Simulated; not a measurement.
Consider the silylene formation by 1,1-elimination: `C[SiH](S)[AlH][OH]` → `[OH][AlH][SH]` + `C[SiH]`.

Gas-phase electronic energies from the program, PBE0-D4/def2-TZVP geometries. CCSD(T)/CBS adds triple-zeta CCSD(T) − MP2 to the extrapolated MP2 energy (def2 sets, frozen cores). This one scheme is used for every species. Functionals use def2-TZVPP. Each species was taken in one conformer, which may not be the lowest. Close contacts that the SMILES don't draw, and that count in the energies: Al···S 2.63 Å in `C[SiH](S)[AlH][OH]`.

`C[SiH](S)[AlH][OH]`:

Cartesian coordinates in Å:
```
C -0.876 0.606 1.939
Si 0.391 -0.082 0.745
S -0.565 -1.732 -0.481
Al 0.682 0.295 -1.591
O 2.182 -0.146 -2.266
H -1.701 1.082 1.405
H -1.276 -0.180 2.583
H -0.405 1.364 2.572
H 1.416 -0.869 1.485
H -1.682 -1.032 -0.750
H -0.476 0.973 -2.438
H 2.307 -0.278 -3.203
```

`[OH][AlH][SH]`:

```xyz
6

O    -1.044   -1.080   -0.175
Al   -0.407    0.334    0.496
S     1.542    1.131   -0.089
H    -0.626   -1.627   -0.837
H    -1.255    1.095    1.576
H     1.790    0.147   -0.971
```

`C[SiH]`:

Z-matrix (Å, degrees):
```
C
Si 1 1.892
H 1 1.098 2 109.5
H 1 1.098 2 109.7 3 -115.3
H 1 1.091 2 113.8 3 122.2
H 2 1.531 1 94.2 3 58.0
```

Problem. Is it downhill or uphill in electronic energy at CCSD(T)/CBS, and by how much? (Best estimate.)

Solution. Computed: Uphill: ΔE = +172.3 kJ/mol.

Problem. What do these levels give: PBE-D4, r2SCAN-D4, PBE0-D4, r2SCAN, HF/def2-TZVPP, MP2/def2-TZVPP, CCSD/def2-TZVPP, CCSD(T)/def2-TZVPP, SCS-MP2/def2-QZVPP, HF/CBS(def2), MP2/CBS(def2), CCSD/CBS(def2)? (Best estimate.)

Solution. Computed: PBE-D4 194.6, r2SCAN-D4 197.8, PBE0-D4 197.7, r2SCAN 194.5, HF/def2-TZVPP 127.5, MP2/def2-TZVPP 181.7, CCSD/def2-TZVPP 158.0, CCSD(T)/def2-TZVPP 166.5, SCS-MP2/def2-QZVPP 169.6, HF/CBS(def2) 127.0, MP2/CBS(def2) 187.5, CCSD/CBS(def2) 163.8 kJ/mol.

Largest T1 diagnostic among the species: 0.012.

In def2-TZVPP, CCSD(T) changes the Hartree–Fock value by +39.0 kJ/mol (the triples alone add +8.5 kJ/mol) and MP2 changes it by +54.2 kJ/mol. The D4 term adds +19.2 kJ/mol with B3LYP and +10.7 kJ/mol with PBE0; it sums over pairs of atoms, weighted by their polarisabilities, and B3LYP, whose exchange is more repulsive, gets the larger term.

B3LYP here is the variant with VWN-RPA as its local correlation; programs differ in this.

Wall-clock times of runs on species here (6 to 12 atoms): PBE-D4/def2-TZVPP single point (3 runs), 1.1 to 3.3 s each on 2 to 4 threads; PBE0-D4/def2-TZVPP single point (3 runs), 0.9 to 4.2 s each on 2 to 4 threads; CCSD(T)/def2-TZVPP single point (3 runs), 4.3 s to 3.7 min each on 2 to 4 threads; PBE0-D4/def2-TZVP relaxation (3 runs), 9 to 50 s each on 2 to 4 threads; PBE0-D4/def2-TZVP vibrational analysis (2 runs), 24 to 43 s each on 2 threads; CCSD(T)/def2-QZVPP single point, 3.9 min on 2 threads. The processor was Arm Neoverse V2 (where recorded). Some hosts were shared, so the times are rough. The program was a development build.
